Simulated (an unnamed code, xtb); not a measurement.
**Ligand exchange: SnH3Cl + BH2(SH) → SnH3(SH) + BH2Cl**

Species: SnH3Cl `[Cl][SnH3]`, singlet; BH2(SH), singlet; SnH3(SH), singlet; BH2Cl `BCl`, singlet. The partners trade Cl for SH: Sn–Cl and B–SH bonds give way to Sn–SH and B–Cl.

Shapes, held fixed at every level: PBE0-D4/def2-TZVP. Programs: unnamed code, xtb 6.7.1. The zero-point and thermal change to 298 K, harmonic and unscaled (PBE0-D4/def2-TZVP), is -2.1 kJ/mol.

Task: Estimate ΔH(298 K) of this reaction.

Result: The highest level, CCSD(T)/def2-TZVPP, gives ΔH(298 K) = +31.2 kJ/mol; the levels span +29.5 to +36.3. The column of differences is taken from that level and isn't an error. No measured value is set beside it here. For atoms past krypton def2 sets carry core potentials with scalar relativity. Outer-core shells of Sn are correlated, in sets that cover them unevenly. Core time is wall time times threads, on shared x86 and Arm servers, and rough.

```csv
level,kind,ΔH(298 K) (kJ/mol),less CCSD(T)/def2-TZVPP,core time (sum over the molecules)
GFN1-xTB,semi-empirical,+29.9,-1.3,–
SPW92/def2-TZVPP,LDA,+36.3,+5.1,3.5 s
PBE-D4/def2-TZVPP,GGA,+35.4,+4.2,6.6 s
BHLYP-D4/def2-TZVPP,global hybrid,+34.8,+3.6,6.9 s
wB97M-V/def2-TZVPP,range-separated hybrid,+34.0,+2.8,23 s
B2PLYP/def2-TZVPP,double hybrid,+34.2,+3.0,12 s
MP2/def2-SVP,perturbation theory,+31.6,+0.4,–
MP2/def2-TZVPP,perturbation theory,+29.5,-1.7,–
CCSD(T)/def2-TZVPP,coupled cluster or CI,+31.2,0.0,31 s
```

Timing: 40 timed runs behind this, on 1 to 2 threads of various AMD EPYC, Arm Neoverse and Intel Xeon processors (where recorded). Among them: PBE0-D4/def2-TZVP vibrational analysis in the unnamed code (4 runs, 4 to 6 atoms), 3.1 to 25 s each on 2 threads. Each time covers all that its run computed. Some hosts were shared, so the times are rough. The unnamed code was a development build.
